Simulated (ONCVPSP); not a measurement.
**Pseudopotential generation for Rh: ONCV, PBE, fully relativistic.**

* Element: Rh
* Generator: ONCVPSP 4.0.1
* Type: optimised norm-conserving Vanderbilt (ONCV)
* Functional: PBE
* Relativity: fully relativistic
* Frozen core: [Ar] 3d10
* Valence charge: 17
* Reference configuration: 4s2 4p6 4d9
* Partial waves: 4s: rc 1.45 bohr, ncon 4, nbas 9, qcut 9.4 1/bohr, 2 projectors, debl 2 Ha; 4p: rc 1.25 bohr, ncon 3, nbas 8, qcut 6.5 1/bohr, 3 projectors, debl 1.7 Ha; 4d: rc 2.15 bohr, ncon 5, nbas 10, qcut 6.9 1/bohr, 2 projectors, debl 0.4 Ha
* Local potential: polynomial inside 0.85 bohr (lpopt 5, dvloc0 6 Ha)
* Core correction: Teter function, fcfact 3.75, rcfact 1.7

Open shells are filled in proportion to 2j + 1.

In the s channel the program set the typed energies aside and used -2.917, 0.250 Ha.

(1) Estimate the cutoffs (Ha) at which the residual kinetic energy of the hardest occupied pseudo-wave falls to 1 and 0.1 mHa per electron.

(2) Does the potential have ghost states?

Results:

(1) 30 Ha and 139 Ha.

(2) No bound ghost flagged; GHOST(+) flagged for s at 204.3 eV.

Its largest configuration-test error is +11 meV (4s2 4p6 4d7). 1 of 4 tests not solved or not reliable.

The ONCVPSP run behind this took 8.5 s of wall time on one thread (processor not recorded). The command was `oncvpspr.x < Rh.dat > Rh.out`.
